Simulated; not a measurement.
Reactions of `C#C[SiH2][Te]C`.

Gas-phase electronic energies from the program, PBE0-D4/def2-TZVP geometries. CBS: MP2 limit from def2 TZ/QZ plus the TZ coupled-cluster correction, frozen cores. This one scheme is used for every species. Functionals use def2-TZVPP. Elements past krypton have def2 core potentials. For Ga, Te outer-core shells are correlated without core-valence functions, which leaves a few kJ/mol of doubt a bond. Scalar relativity is left out up to krypton. Each species was taken in one conformer, which may not be the lowest.

| reaction | PBE-D4 (eV) | PBE0-D4 (eV) | ωB97M-V (eV) |
| --- | --- | --- | --- |
| `C#C[SiH2][Te]C` + `C[SiH2][SiH](O)F` → `C[Te][SiH](O)F` + `C#C[SiH2][SiH2]C` | -0.08 | -0.08 | -0.08 |
| `C#C[SiH2][Te]C` + `CS[SiH3]` → `C#C[SiH2]S[SiH3]` + dimethyl telluride | -0.21 | -0.21 | -0.28 |
| `C#C[SiH2][Te]C` + `[CH3][ZnH]` → `[CH3][Zn][Te]C` + `C#C[SiH3]` | -0.49 | -0.54 | -0.57 |
| `C#C[SiH2][Te]C` + `C=C(F)F` → `C#C[SiH2]F` + `C=C(F)[Te]C` | -0.79 | -0.78 | -0.95 |
| `C#C[SiH2][Te]C` + ethane → `CC[Te]C` + `C#C[SiH3]` | 1.04 | 1.07 | 0.99 |
| `C#C[SiH2][Te]C` + `N[SiH2][SiH3]` → `C[Te][SiH2][SiH3]` + `C#C[SiH2]N` | -0.17 | -0.18 | -0.18 |
| `C#C[SiH2][Te]C` + `[OH][Ga]([Cl])[Cl]` → `C[Te][SiH2]O` + `C#[C][Ga]([Cl])[Cl]` | -0.20 | -0.26 | -0.31 |
| `C#C[SiH2][Te]C` + `[AlH2][SiH3]` → `C[Te][AlH][SiH3]` + `C#C[SiH3]` | -0.73 | -0.73 | -0.71 |
| `C#C[SiH2][Te]C` + `[SiH3][AlH][S][SiH3]` → `C[Te][AlH][SiH3]` + `C#C[SiH2]S[SiH3]` | -0.03 | -0.03 | -0.01 |
| `C#C[SiH2][Te]C` + `C=C(O)F` → `C#C[SiH2]O` + `C=C(F)[Te]C` | -0.23 | -0.21 | -0.38 |

Task: Give the CCSD(T)/CBS values in the same order. (An estimate is asked.)

Result: the program gave: -0.06, -0.29, -0.63, -1.07, 0.96, -0.19, -0.30, -0.74, -0.02, -0.47 eV.

Largest T1 diagnostic: 0.014, for `[CH3][ZnH]`.

Wall times of runs on species here (5 to 13 atoms): PBE-D4/def2-TZVPP single point (26 runs), 0.75 to 6 s each; B97M-V/def2-TZVPP single point (18 runs), 1.8 to 19 s each; PBE0-D4/def2-TZVP relaxation (26 runs), 2.7 s to 1.8 min each; PBE0-D4/def2-TZVP vibrational analysis (17 runs), 20 s to 4.6 min each. They ran on 2 to 4 threads of various AMD EPYC, Arm Neoverse and Intel Xeon processors (where recorded). Some hosts were shared, and the program was a development build.
